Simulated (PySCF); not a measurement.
The complex [Ti(CN)5]3- (charge -3) contains Ti(II), shell d2. The structure is a PBE0-D3(BJ)/def2-SVP, IEF-PCM water geometry optimised for multiplicity 3; coordination trigonal bipyramidal, point group Cs, metal–donor distances 2.22 Å.

```
11

Ti    0.000    0.000    0.000
C     0.000    0.000    2.220
N     0.003   -0.005    3.395
C     0.000    0.000   -2.229
N    -0.003    0.006   -3.402
C     2.222   -0.018    0.128
N     3.394   -0.036    0.153
C    -1.111    1.925    0.128
N    -1.697    2.939    0.162
C    -1.096   -1.933    0.128
N    -1.666   -2.957    0.153
```

Method (PySCF 2.14, density fitting): CASSCF(2,5) with orbitals averaged over all microstates of the shell, strongly contracted NEVPT2 on the averaged canonical orbitals; basis x2c-TZVPall on the metal, x2c-SVPall elsewhere; spin-free X2C; IEF-PCM water; spin-orbit coupling by state interaction with the mean-field operator over all roots.

Task: What is the ground state?

Result: 3A'' (S = 1, orbital degeneracy 1), orbital occupations from the lowest 0.9 0.9 0.1 0.1 0.0, by NEVPT2.

Task: List the excited states of the same spin.

Result: By NEVPT2, the lowest six: 3A' at 2910 cm⁻¹; 3A'' at 3043 cm⁻¹; 3A' at 5076 cm⁻¹; 3A'' at 5129 cm⁻¹; 3A'' at 11586 cm⁻¹ (863 nm); 3A' at 26814 cm⁻¹ (373 nm). The strongest, at 3043 cm⁻¹, has f = 1.5e-03.

Task: Which is the lowest state of another spin?

Result: 1A' at 7763 cm⁻¹ by NEVPT2; CASSCF alone puts it at 9668 cm⁻¹ above the same ground state.

Task: Give the fitted ligand-field and repulsion parameters.

Result: At CASSCF level (the NEVPT2 levels don't fit a ligand-field model well): orbital energies 0, 6, 3381, 3497, 21856 cm⁻¹; B = 630 cm⁻¹; C = 2686 cm⁻¹; B over its free-ion value at the same level 0.710; the fit misses the states by 563 cm⁻¹ rms, so splittings below that are unsure; ζ = 96 cm⁻¹ (free ion 123).

Task: What magnetic behaviour follows?

Result: The ground multiplet follows a spin Hamiltonian with S = 1, g = 1.932, 1.933, 1.983, D = 1.84 cm⁻¹, E/|D| = 0.01 (spin-orbit part alone); the lowest levels hold 100 % of the spin-free ground state. μeff is 2.86 μB at 300 K and 2.75 μB at 10 K; the spin-only value is 2.83 μB.

An active orbital has only 0.74 squared overlap with the free ion's shell, so the metal shell alone is a small active space here.

The job took 18 s on one thread of Arm Neoverse V1 (shared host), with 188 basis functions and a peak of 0.71 GiB, launched as `OMP_NUM_THREADS=1 python lf_run.py task.json out`.
